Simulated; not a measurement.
All values below come from PBE0-D3(BJ)/def2-SVP // PBE-D3(BJ)/def2-SVP.

Input:
```yaml
crystal:
  periodic: [false, false, false]
  atoms:
    - { symbol: Si, position_ang: [0.856858, -0.00362, 0.648314] }
    - { symbol: Si, position_ang: [-1.391698, 2.256621, 0.608182] }
    - { symbol: Si, position_ang: [-3.652978, -0.001436, 0.598669] }
    - { symbol: Si, position_ang: [-1.391182, -2.256271, 0.610593] }
    - { symbol: Si, position_ang: [0.858649, 0.003794, -2.571147] }
    - { symbol: Si, position_ang: [-1.383793, 2.256129, -2.58212] }
    - { symbol: Si, position_ang: [-3.646602, -0.002299, -2.581368] }
    - { symbol: Si, position_ang: [-1.382055, -2.251186, -2.584855] }
    - { symbol: O, position_ang: [-0.036917, 1.366851, 0.957521] }
    - { symbol: O, position_ang: [-0.040399, -1.366336, 0.978333] }
    - { symbol: O, position_ang: [1.262772, -0.006358, -0.965935] }
    - { symbol: O, position_ang: [-2.75358, 1.357579, 0.915399] }
    - { symbol: O, position_ang: [-1.370745, 2.718127, -0.987197] }
    - { symbol: O, position_ang: [-2.756112, -1.361511, 0.916904] }
    - { symbol: O, position_ang: [-4.130001, -0.001446, -0.992319] }
    - { symbol: O, position_ang: [-1.357391, -2.704386, -0.987727] }
    - { symbol: O, position_ang: [-0.024541, 1.367097, -2.924791] }
    - { symbol: O, position_ang: [-0.033855, -1.349522, -2.938388] }
    - { symbol: O, position_ang: [-2.742457, 1.353953, -2.894754] }
    - { symbol: O, position_ang: [-2.751418, -1.364476, -2.896071] }
    - { symbol: H, position_ang: [-1.409467, 3.467354, 1.459562] }
    - { symbol: H, position_ang: [-4.854771, 0.000199, 1.462176] }
    - { symbol: H, position_ang: [-1.409383, -3.473279, 1.453167] }
    - { symbol: H, position_ang: [2.089419, 0.004022, -3.393256] }
    - { symbol: H, position_ang: [-1.399169, 3.465169, -3.435402] }
    - { symbol: H, position_ang: [-4.844411, 0.001354, -3.450299] }
    - { symbol: H, position_ang: [-1.388712, -3.464246, -3.432491] }
    - { symbol: C, position_ang: [2.371959, -0.00222, 1.712901] }
    - { symbol: C, position_ang: [2.868221, -1.204857, 2.262636] }
    - { symbol: C, position_ang: [4.033375, -1.205263, 3.044064] }
    - { symbol: C, position_ang: [4.714541, -0.002347, 3.288798] }
    - { symbol: C, position_ang: [4.227169, 1.202172, 2.7554] }
    - { symbol: C, position_ang: [3.06163, 1.202417, 1.975839] }
    - { symbol: H, position_ang: [2.33084, -2.14827, 2.079091] }
    - { symbol: H, position_ang: [4.411547, -2.148416, 3.467373] }
    - { symbol: H, position_ang: [5.63003, -0.002966, 3.900187] }
    - { symbol: H, position_ang: [4.756531, 2.146805, 2.953336] }
    - { symbol: H, position_ang: [2.677899, 2.151568, 1.569773] }
basis:
  gaussian: { orbitals: def2-svp }
hamiltonian:
  xc: pbe0
  dispersion: d3bj
output:
  orbitals: { seedname: orb }
  forces: true
scf:
  lower_state_search: light
magnetization:
  spin_polarized: false
```

Output:

```
Functional definition: PBE0
4334 factors; integrals over basis functions are off by at most 1.4e-3 eV
mean field evaluation 1: about -93892.6310 eV, gradient 1.5e2 eV
mean field evaluation 2: about -93857.4758 eV, gradient 2.0e2 eV
mean field evaluation 4: about -93931.5923 eV, gradient 5.0e0 eV
mean field evaluation 8: about -93931.9862 eV, gradient 4.9e-1 eV
mean field evaluation 16: about -93931.9868 eV, gradient 4.4e-4 eV
mean field -93931.98684793 eV, -3451.9368472738 hartree, gradient 3.6e-5 eV, S^2 0.000000; 0 other end points of the search recorded, 0 dependent functions left out
reference -93931.98690555 eV, -3451.9368493914 hartree; 128, 128 occupied and 328, 328 virtual orbitals, 4334 factors
Total energy: -93933.74727552 eV, -3452.0015417948 hartree
Atom 0 at     0.856858    -0.003620     0.648314 Å, force    -0.181076     0.021261    -0.114804 eV/Å
Atom 1 at    -1.391698     2.256621     0.608182 Å, force    -0.006191    -0.119954    -0.089752 eV/Å
Atom 2 at    -3.652978    -0.001436     0.598669 Å, force     0.117583     0.020428    -0.093814 eV/Å
Atom 3 at    -1.391182    -2.256271     0.610593 Å, force    -0.016245     0.126874    -0.089276 eV/Å
Atom 4 at     0.858649     0.003794    -2.571147 Å, force    -0.136534     0.002923     0.075861 eV/Å
Atom 5 at    -1.383793     2.256129    -2.582120 Å, force    -0.002927    -0.123238     0.092626 eV/Å
Atom 6 at    -3.646602    -0.002299    -2.581368 Å, force     0.117641     0.003224     0.093180 eV/Å
Atom 7 at    -1.382055    -2.251186    -2.584855 Å, force     0.000188     0.133167     0.076315 eV/Å
Atom 8 at    -0.036917     1.366851     0.957521 Å, force    -0.165728    -0.219802    -0.278007 eV/Å
Atom 9 at    -0.040399    -1.366336     0.978333 Å, force    -0.158121     0.206760    -0.289802 eV/Å
Atom 10 at     1.262772    -0.006358    -0.965935 Å, force    -0.352241    -0.000686     0.017561 eV/Å
Atom 11 at    -2.753580     1.357579     0.915399 Å, force     0.193405    -0.208663    -0.265665 eV/Å
Atom 12 at    -1.370745     2.718127    -0.987197 Å, force    -0.011776    -0.387056     0.000330 eV/Å
Atom 13 at    -2.756112    -1.361511     0.916904 Å, force     0.212034     0.183621    -0.267800 eV/Å
Atom 14 at    -4.130001    -0.001446    -0.992319 Å, force     0.404731    -0.002962     0.001653 eV/Å
Atom 15 at    -1.357391    -2.704386    -0.987727 Å, force    -0.018250     0.380556     0.012990 eV/Å
Atom 16 at    -0.024541     1.367097    -2.924791 Å, force    -0.194818    -0.201600     0.292479 eV/Å
Atom 17 at    -0.033855    -1.349522    -2.938388 Å, force    -0.196676     0.184948     0.301976 eV/Å
Atom 18 at    -2.742457     1.353953    -2.894754 Å, force     0.196089    -0.194915     0.265318 eV/Å
Atom 19 at    -2.751418    -1.364476    -2.896071 Å, force     0.205029     0.196674     0.268243 eV/Å
Atom 20 at    -1.409467     3.467354     1.459562 Å, force     0.005724    -0.179337    -0.128161 eV/Å
Atom 21 at    -4.854771     0.000199     1.462176 Å, force     0.180859    -0.002023    -0.127744 eV/Å
Atom 22 at    -1.409383    -3.473279     1.453167 Å, force     0.002518     0.181497    -0.125618 eV/Å
Atom 23 at     2.089419     0.004022    -3.393256 Å, force    -0.182835     0.000738     0.126800 eV/Å
Atom 24 at    -1.399169     3.465169    -3.435402 Å, force     0.003729    -0.179731     0.126491 eV/Å
Atom 25 at    -4.844411     0.001354    -3.450299 Å, force     0.177487    -0.000304     0.129521 eV/Å
Atom 26 at    -1.388712    -3.464246    -3.432491 Å, force     0.001088     0.179703     0.127469 eV/Å
Atom 27 at     2.371959    -0.002220     1.712901 Å, force     0.237988    -0.014936     0.155050 eV/Å
Atom 28 at     2.868221    -1.204857     2.262636 Å, force     0.089235     0.193322     0.022111 eV/Å
Atom 29 at     4.033375    -1.205263     3.044064 Å, force    -0.067530     0.170646    -0.072358 eV/Å
Atom 30 at     4.714541    -0.002347     3.288798 Å, force    -0.180524     0.001138    -0.133316 eV/Å
Atom 31 at     4.227169     1.202172     2.755400 Å, force    -0.098851    -0.167986    -0.020608 eV/Å
Atom 32 at     3.061630     1.202417     1.975839 Å, force     0.063239    -0.188476     0.069885 eV/Å
Atom 33 at     2.330840    -2.148270     2.079091 Å, force     0.138293     0.242087     0.050429 eV/Å
Atom 34 at     4.411547    -2.148416     3.467373 Å, force    -0.101822     0.243523    -0.111182 eV/Å
Atom 35 at     5.630030    -0.002966     3.900187 Å, force    -0.239741     0.002702    -0.152671 eV/Å
Atom 36 at     4.756531     2.146805     2.953336 Å, force    -0.137377    -0.245597    -0.053472 eV/Å
Atom 37 at     2.677899     2.151568     1.569773 Å, force     0.102403    -0.238524     0.107761 eV/Å
Dipole moment:     0.232595    -0.005206     0.168416 e Å
```

Cost: roughly 26 core-minutes on shared cores for two runs together, this one and one on the anion at the same geometry.
